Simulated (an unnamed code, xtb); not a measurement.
# C5H6BN: 3 structures ranked

3 gas-phase structures of C5H6BN, from a drawn sample of its isomers (lower ones may exist). Each was relaxed with GFN2-xTB:

A. `Bc1ccncc1`, a singlet
B. `Bc1cccnc1`, a singlet
C. `Bc1ccccn1`, a singlet

Question: Estimate their order in r2SCAN-D4/def2-SVP//GFN2-xTB energy at these geometries, lowest first.

Answer: Calculated order at r2SCAN-D4/def2-SVP//GFN2-xTB: B (0.0), A (2.3), C (4.0) kcal/mol.

Energies above the lowest of each column, in kcal/mol; the last columns are at r2SCAN-D4/def2-SVP geometries:

```json
{"structure": "B", "GFN2-xTB": "0.0", "HF/STO-3G": "0.0", "r2SCAN-D4/def2-SVP//GFN2-xTB": "0.0", "r2SCAN-D4/def2-SVP": "0.0", "CCSD(T)/def2-SVP + ΔMP2/def2-TZVPP": "0.0"}
{"structure": "A", "GFN2-xTB": "1.2", "HF/STO-3G": "1.4", "r2SCAN-D4/def2-SVP//GFN2-xTB": "2.3", "r2SCAN-D4/def2-SVP": "2.3", "CCSD(T)/def2-SVP + ΔMP2/def2-TZVPP": "2.1"}
{"structure": "C", "GFN2-xTB": "2.7", "HF/STO-3G": "2.4", "r2SCAN-D4/def2-SVP//GFN2-xTB": "4.0", "r2SCAN-D4/def2-SVP": "4.0", "CCSD(T)/def2-SVP + ΔMP2/def2-TZVPP": "3.7"}
```

Every level run on B puts it lowest or level with the lowest. Flexible structures stand in one conformer each, not always the lowest. ΔMP2 is the change of the MP2 energy from the smaller to the larger basis.

Programs: unnamed code, xtb 6.7.1.

Wall time of the runs with 13 atoms in the input: unnamed code (15 runs), 0.18 to 9.9 s each. They ran on 2 threads of Intel Xeon 6975P-C (Granite Rapids). The hosts were shared, and the unnamed code was a development build.
